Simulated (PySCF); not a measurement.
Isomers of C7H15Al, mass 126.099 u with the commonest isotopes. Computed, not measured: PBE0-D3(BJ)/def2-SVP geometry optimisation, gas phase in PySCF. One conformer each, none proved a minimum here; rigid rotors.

Task: Order these by rotational constant C, largest first.
A. `[CH3:1][CH:2]([CH3:3])[C@H:4]1[CH2:5][CH2:6][CH2:7][AlH:8]1` with C1–C2–C4–C5 57°, C2–C4–C5–C6 168°, C4–C5–C6–C7 -52°, C5–C6–C7–Al8 36°, C6–C7–Al8–C4 -12°
B. `[CH3:1][CH2:2][CH2:3][Al:4]1[CH2:5][CH2:6][CH2:7][CH2:8]1` with C1–C2–C3–Al4 -63°, C2–C3–Al4–C5 -11°, C3–Al4–C5–C6 -164°, Al4–C5–C6–C7 -37°, C5–C6–C7–C8 52°, C6–C7–C8–Al4 -36°
C. `[CH3:1][CH2:2][CH2:3][C@@H:4]1[CH2:5][CH2:6][CH2:7][AlH:8]1` with C1–C2–C3–C4 179°, C2–C3–C4–C5 -178°, C3–C4–C5–C6 -170°, C4–C5–C6–C7 53°, C5–C6–C7–Al8 -35°, C6–C7–Al8–C4 11°

Result: A (856.2 MHz), B (758.6 MHz), C (713.1 MHz).

Task: Order these by rotational constant B, largest first.
A. `[CH3:1][CH2:2][CH2:3][C@@H:4]1[CH2:5][CH2:6][CH2:7][AlH:8]1` with C1–C2–C3–C4 179°, C2–C3–C4–C5 -178°, C3–C4–C5–C6 -170°, C4–C5–C6–C7 53°, C5–C6–C7–Al8 -35°, C6–C7–Al8–C4 11°
B. `[CH3:1][CH:2]([CH3:3])[C@H:4]1[CH2:5][CH2:6][CH2:7][AlH:8]1` with C1–C2–C4–C5 57°, C2–C4–C5–C6 168°, C4–C5–C6–C7 -52°, C5–C6–C7–Al8 36°, C6–C7–Al8–C4 -12°
C. `[CH3:1][CH2:2][CH2:3][Al:4]1[CH2:5][CH2:6][CH2:7][CH2:8]1` with C1–C2–C3–Al4 -63°, C2–C3–Al4–C5 -11°, C3–Al4–C5–C6 -164°, Al4–C5–C6–C7 -37°, C5–C6–C7–C8 52°, C6–C7–C8–Al4 -36°

Result: B (1134 MHz), C (864.8 MHz), A (831.2 MHz).

Task: Order these by radius of gyration √(Σ m r²/M), largest first.
A. `[CH3:1][CH:2]([CH3:3])[C@H:4]1[CH2:5][CH2:6][CH2:7][AlH:8]1` with C1–C2–C4–C5 57°, C2–C4–C5–C6 168°, C4–C5–C6–C7 -52°, C5–C6–C7–Al8 36°, C6–C7–Al8–C4 -12°
B. `[CH3:1][CH2:2][CH2:3][C@@H:4]1[CH2:5][CH2:6][CH2:7][AlH:8]1` with C1–C2–C3–C4 179°, C2–C3–C4–C5 -178°, C3–C4–C5–C6 -170°, C4–C5–C6–C7 53°, C5–C6–C7–Al8 -35°, C6–C7–Al8–C4 11°
C. `[CH3:1][CH2:2][CH2:3][Al:4]1[CH2:5][CH2:6][CH2:7][CH2:8]1` with C1–C2–C3–Al4 -63°, C2–C3–Al4–C5 -11°, C3–Al4–C5–C6 -164°, Al4–C5–C6–C7 -37°, C5–C6–C7–C8 52°, C6–C7–C8–Al4 -36°

Result: B (2.401 Å), C (2.358 Å), A (2.194 Å).

```csv
SMILES,point group,Ia (u·Å²),Ib (u·Å²),Ic (u·Å²),κ,μa (D),μb (D),μc (D)
CCC[C@@H]1CC[CH2][AlH]1,C1,136.90,608.01,708.69,-0.92,0.07,0.13,0.08
CC[CH2][Al]1[CH2]CC[CH2]1,C1,152.06,584.39,666.24,-0.92,0.71,0.25,0.09
CC(C)[C@H]1CC[CH2][AlH]1,C1,177.77,445.68,590.25,-0.72,0.04,0.18,0.01
```

Time and hardware: 3 timed runs behind this (PBE0-D3(BJ)/def2-SVP geometry optimisation; inputs of 23 atoms) took 3.9 to 4.6 min of wall time each, on one thread of Arm Neoverse N1 or Arm Neoverse V1. The hosts were shared with other jobs.
